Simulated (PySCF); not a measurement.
ClI, charge -1, doublet, at a GFN2-xTB geometry (a state made from the parent by changing its charge; the spin is typed, not shown lowest) (all electrons, no relativity).

Here is a job for PySCF.
```python
from pyscf import gto, scf, dft

mol = gto.M(
    atom='''
Cl   -0.000000   -0.000000   -2.279688
I     0.000000    0.000000    0.731221
''',
    basis='3-21g',
    charge=-1,
    spin=1,
    verbose=3,
)

mf = dft.UKS(mol)
mf.xc = 'b3lyp'
mf.kernel()
```

### Question
What is the computed <S^2> (B3LYP/3-21G (PySCF))?

### Answer
0.751

### Question
What is the computed number of basis functions (B3LYP/3-21G)?

### Answer
44

These values belong to the state on which the SCF converged, which isn't shown to be the lowest.
